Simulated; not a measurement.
Ga3+, configuration [Ne] 3s1.75 3p6 3d10 4p0.25 (fractional occupations, a model configuration). All-electron calculation, scalar-relativistic Kohn-Sham, SOGGA, spin-polarised, spherical densities, finite nucleus; open shells are filled with parallel spins first; Fermi nuclear charge, rms radius 3.9973 fm. Program: a radial shooting solver on a logarithmic mesh with Libxc functionals.

Local quantities along the radius. ELF = 1/(1 + alpha^2) is the electron localisation function; alpha = (tau - tau_W)/tau_unif compares the Pauli kinetic energy density with that of the uniform gas (summed over spins); s = |grad rho|/(2 (3 pi^2)^(1/3) rho^(4/3)) is the reduced gradient; -r V(r) is the screened charge that the Kohn-Sham potential of spin up presents (atomic units). tau is taken from the large components.

r (bohr),ELF,alpha,s,-r V(r)
0.001615,1.000,0.01802,0.5449,30.83
0.001851,1.000,0.01801,0.5251,30.80
0.002104,1.000,0.01809,0.5092,30.77
0.00241,1.000,0.01827,0.4951,30.73
0.002761,1.000,0.01856,0.4835,30.68
0.003163,1.000,0.01897,0.4742,30.63
0.003595,1.000,0.01949,0.4674,30.58
0.004119,1.000,0.02020,0.4622,30.51
0.004719,1.000,0.02110,0.4589,30.44
0.005407,1.000,0.02225,0.4575,30.35
0.006145,0.999,0.02359,0.4578,30.26
0.00704,0.999,0.02537,0.4601,30.15
0.008066,0.999,0.02762,0.4644,30.02
0.009167,0.999,0.03030,0.4703,29.89
0.0105,0.999,0.03394,0.4788,29.72
0.01203,0.999,0.03869,0.4898,29.54
0.01379,0.998,0.04497,0.5037,29.33
0.01567,0.997,0.05288,0.5196,29.10
0.01795,0.996,0.06435,0.5399,28.84
0.02057,0.994,0.08051,0.5642,28.54
0.02356,0.989,0.1039,0.5928,28.20
0.02678,0.982,0.1362,0.6238,27.85
0.03068,0.966,0.1878,0.6606,27.44
0.03515,0.933,0.2680,0.6997,26.98
0.04027,0.866,0.3937,0.7368,26.48
0.04577,0.752,0.5738,0.7619,25.95
0.05244,0.582,0.8478,0.7638,25.35
0.06008,0.416,1.186,0.7215,24.68
0.06828,0.317,1.467,0.6312,24.01
0.07823,0.291,1.562,0.4985,23.24
0.08962,0.342,1.388,0.3752,22.43
0.1027,0.463,1.078,0.3049,21.57
0.1167,0.602,0.8123,0.2952,20.71
0.1337,0.721,0.6214,0.3304,19.74
0.1532,0.786,0.5222,0.3956,18.71
0.1755,0.797,0.5041,0.4797,17.65
0.1995,0.754,0.5718,0.5676,16.61
0.2285,0.620,0.7833,0.6515,15.47
0.2618,0.407,1.207,0.6786,14.31
0.2976,0.258,1.695,0.5919,13.19
0.3409,0.232,1.817,0.3973,12.01
0.3906,0.340,1.394,0.2471,10.89
0.4475,0.530,0.9413,0.2211,9.763
0.5086,0.674,0.6959,0.2708,8.726
0.5827,0.747,0.5812,0.3567,7.686
0.6675,0.763,0.5573,0.4584,6.748
0.7648,0.736,0.5995,0.5748,5.944
0.8692,0.670,0.7013,0.7030,5.321
0.9959,0.554,0.8966,0.8670,4.794
1.141,0.400,1.225,1.069,4.387
1.307,0.245,1.754,1.319,4.079
1.486,0.136,2.519,1.603,3.861
1.702,0.069,3.686,1.957,3.693
1.95,0.037,5.126,2.349,3.576
2.216,0.025,6.298,2.744,3.494
2.539,0.021,6.784,3.228,3.423
2.909,0.022,6.673,3.928,3.370
3.333,0.021,6.857,5.143,3.351
3.788,0.015,8.180,7.215,3.332
4.34,0.007,12.26,11.26,3.265
4.972,0.002,23.12,19.07,3.190
5.697,0.000,54.63,35.25,3.123
6.474,0.000,151.2,68.73,3.074

On this mesh the ELF has minima near r = 0.078, 0.34 bohr, which separate the shells, and maxima near 0.18 (0.80), 0.67 (0.76).

The run behind this needed 0.24 s on one thread (processor not recorded).
